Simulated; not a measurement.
Born–Oppenheimer molecular dynamics of C$_{3}$H$_{8}$BClFN (15 atoms, charge 0, multiplicity 1). It starts from a relaxed structure.

Theory: RKS PBE0-D4/STO-3G.

```yaml
ensemble: NVT, Nosé–Hoover chain
time_step: 0.5 fs
steps_asked: 313
set_temperature: 1000 K
thermostat: time constant 50 fs, chain length 5
seed: 712256
```

First frame:

```xyz
15
Properties=species:S:1:pos:R:3
C -0.548 -1.795 -0.298
N 0.744 -1.031 -0.400
C 0.467 0.354 -0.963
F -0.147 0.289 -2.231
B -0.389 1.201 0.105
C 0.032 1.178 1.609
Cl 0.909 2.752 1.067
H -0.324 -2.833 -0.011
H -1.134 -1.806 -1.236
H -1.169 -1.342 0.490
H 1.289 -1.525 -1.160
H 1.481 0.813 -1.083
H -1.363 1.770 -0.209
H -0.672 1.457 2.407
H 0.804 0.469 1.941
```

Problem. How far do the bonds stretch over the last three quarters of this one trajectory? (Pairs bonded in most of those frames.)

Solution. 
| bond | mean (Å) | spread (Å) | shortest | longest |
| --- | --- | --- | --- | --- |
| C1–N2 | 1.519 | 0.047 | 1.43 | 1.61 |
| C1–H8 | 1.117 | 0.067 | 1.00 | 1.22 |
| C1–H9 | 1.121 | 0.057 | 1.02 | 1.21 |
| C1–H10 | 1.114 | 0.047 | 1.03 | 1.19 |
| N2–C3 | 1.525 | 0.039 | 1.46 | 1.62 |
| N2–H11 | 1.057 | 0.009 | 1.04 | 1.08 |
| C3–F4 | 1.419 | 0.045 | 1.33 | 1.50 |
| C3–B5 | 1.607 | 0.043 | 1.50 | 1.71 |
| C3–H12 | 1.125 | 0.040 | 1.05 | 1.20 |
| B5–C6 | 1.572 | 0.047 | 1.47 | 1.67 |
| B5–H13 | 1.182 | 0.039 | 1.12 | 1.25 |
| C6–Cl7 | 1.890 | 0.045 | 1.81 | 1.96 |
| C6–H14 | 1.108 | 0.030 | 1.05 | 1.16 |
| C6–H15 | 1.107 | 0.032 | 1.04 | 1.16 |

Pairs bonded in part of these frames only: B5–Cl7 25 %.

Mean temperature of the second half: 831 K. The conserved energy stayed within 1.2 meV per atom of its start (net change 0.57 meV per atom), so the integration is sound. The mean temperature of the second half is 17 % below the set value. A run of 0.16 ps of so small a system gives no equilibrium averages. Limits of this set-up: minimal basis.

Time of the run: 18 min on 1 thread of Arm Neoverse V2 (shared host), peak memory 0.13 GiB.
